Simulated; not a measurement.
A set of 12 reactions (redistribution), with CCSD(T)/CBS values in kJ/mol:

| reaction | ΔE |
| --- | --- |
| `B/C=N\BO` + `B[SiH](O)F` → `OB[SiH](O)F` + `BC=NB` | -50.6 |
| `COB(C)OC` + `S[CH2][ZnH]` → `COB(S)OC` + `C[CH2][ZnH]` | -51.1 |
| `C[O][GaH2]` + `N[Si](O)([SiH3])O[SiH3]` → `C[O][GaH][OH]` + `N[SiH]([SiH3])O[SiH3]` | 52.2 |
| `[CH3][Ge]([OH])([OH])[Cl]` + `[SH][In]([Cl])[Cl]` → `[OH][Ge]([OH])([SH])[Cl]` + `[CH3][In]([Cl])[Cl]` | 53.7 |
| `CC[SiH2]SC` + `C[BH][ZnH]` → `CB[SiH2]CC` + `C[S][ZnH]` | -33.3 |
| `[Cl][SnH2][GeH3]` + `S[Si](Cl)(Cl)Cl` → `[Cl][SnH2][Si](Cl)(Cl)Cl` + `[SH][GeH3]` | 41.6 |
| `CB(Cl)B[SiH3]` + `OCO[SiH3]` → `CB(Cl)O[SiH3]` + `OCB[SiH3]` | -198.5 |
| `[SiH3][CH2][Zn][GaH2]` + `C=C(F)[SiH3]` → `[F][Zn][GaH2]` + `C=C([SiH3])C[SiH3]` | -144.6 |
| `[AgH]` + `COB(Br)Br` → `[Br][Ag]` + `COBBr` | -70.3 |
| `C[Si](C)(C)[Al]([F])[F]` + `BN` → `[NH2][Al]([F])[F]` + `B[Si](C)(C)C` | 86.4 |
| `C[SiH2]N[SiH](O)O` + `[NH2][Zr]([OH])([F])[F]` → `O[SiH](O)N[SiH2]F` + `[CH3][Zr]([NH2])([OH])[F]` | 65.6 |
| `[CH3][Ga]([F])[SH]` + `[F][Sn][Br]` → `[CH3][Ga]([SH])[Br]` + `[F][Sn][F]` | -9.2 |

Computed with an electronic-structure code on PBE0-D4/def2-TZVP structures; ΔE is electronic, products minus reactants. CCSD(T)/CBS is the MP2 limit (def2-TZVPP, def2-QZVPP) plus CCSD(T) − MP2 in def2-TZVPP, frozen cores. This one scheme is used for every species. Functionals use def2-TZVPP. B3LYP here is the variant with VWN-RPA as its local correlation; programs differ in this. Elements past krypton have def2 core potentials. For Ag, Br, Ga, Ge, In, Sn, Zr outer-core shells are correlated without core-valence functions, which leaves a few kJ/mol of doubt a bond. Scalar relativity is left out up to krypton. Each species was taken in one conformer, which may not be the lowest. Close contacts that the SMILES don't draw, and that count in the energies: N···B 1.92 Å in `B/C=N\BO`.

**Question.** Give the mean, mean absolute and largest difference (level minus CCSD(T)/CBS, kJ/mol) for: r2SCAN-D4, B3LYP-D4, ωB97X-V, ωB97M-V, PBE, r2SCAN, PBE0, B3LYP, HF/def2-TZVPP, MP2/def2-TZVPP, MP2/def2-QZVPP, SCS-MP2/def2-QZVPP, MP2/CBS(def2), CCSD/CBS(def2). (Estimate.)

**Answer.** The calculation gave: 
```json
{"level": "r2SCAN-D4", "mean": "4.0", "mean absolute": "5.4", "largest": "15.5"}
{"level": "B3LYP-D4", "mean": "1.7", "mean absolute": "5.7", "largest": "-14.2"}
{"level": "ωB97X-V", "mean": "1.4", "mean absolute": "4.1", "largest": "11.8"}
{"level": "ωB97M-V", "mean": "2.4", "mean absolute": "3.9", "largest": "11.2"}
{"level": "PBE", "mean": "6.4", "mean absolute": "10.3", "largest": "25.0"}
{"level": "r2SCAN", "mean": "4.1", "mean absolute": "5.5", "largest": "14.2"}
{"level": "PBE0", "mean": "4.2", "mean absolute": "6.1", "largest": "17.5"}
{"level": "B3LYP", "mean": "1.8", "mean absolute": "6.0", "largest": "-16.7"}
{"level": "HF/def2-TZVPP", "mean": "-6.6", "mean absolute": "11.9", "largest": "-69.3"}
{"level": "MP2/def2-TZVPP", "mean": "1.0", "mean absolute": "4.3", "largest": "12.2"}
{"level": "MP2/def2-QZVPP", "mean": "0.0", "mean absolute": "4.3", "largest": "9.8"}
{"level": "SCS-MP2/def2-QZVPP", "mean": "-1.4", "mean absolute": "2.8", "largest": "-5.4"}
{"level": "MP2/CBS(def2)", "mean": "-0.3", "mean absolute": "4.1", "largest": "-9.5"}
{"level": "CCSD/CBS(def2)", "mean": "-1.4", "mean absolute": "2.2", "largest": "-10.5"}
```

The largest T1 diagnostic in the set is 0.026, for `[AgH]` (customary mark 0.02).

CCSD(T)/CBS is a level of theory with its own doubt, and the functionals carry their triple-zeta basis error, so these figures describe this set and don't rank the functionals.

Wall times of runs on species here (2 to 16 atoms): PBE0-D4/def2-TZVPP single point (48 runs), 0.56 to 14 s each on 2 to 4 threads, plus one NVIDIA H100 GPU for 10 of the runs; r2SCAN-D4/def2-TZVPP single point (48 runs), 1.1 to 17 s each on 2 to 4 threads, plus one NVIDIA H100 GPU for 10 of the runs; B97M-V/def2-TZVPP single point (39 runs), 1.8 to 18 s each on 2 to 4 threads, plus one NVIDIA H100 GPU for 3 of the runs; MP2/def2-QZVPP single point (36 runs), 4 to 47 s each on 2 to 4 threads, plus one NVIDIA H100 GPU for 8 of the runs; PBE0-D4/def2-TZVP relaxation (48 runs), 3.3 s to 1.9 min each on 2 to 4 threads, plus one NVIDIA H100 GPU for 11 of the runs; PBE0-D4/def2-TZVP vibrational analysis (38 runs), 7.5 s to 4.7 min each on 2 to 4 threads, plus one NVIDIA H100 GPU for 3 of the runs. They ran on various AMD EPYC, Arm Neoverse and Intel Xeon processors (where recorded). Some hosts and some GPUs were shared with other jobs. The program was a development build.
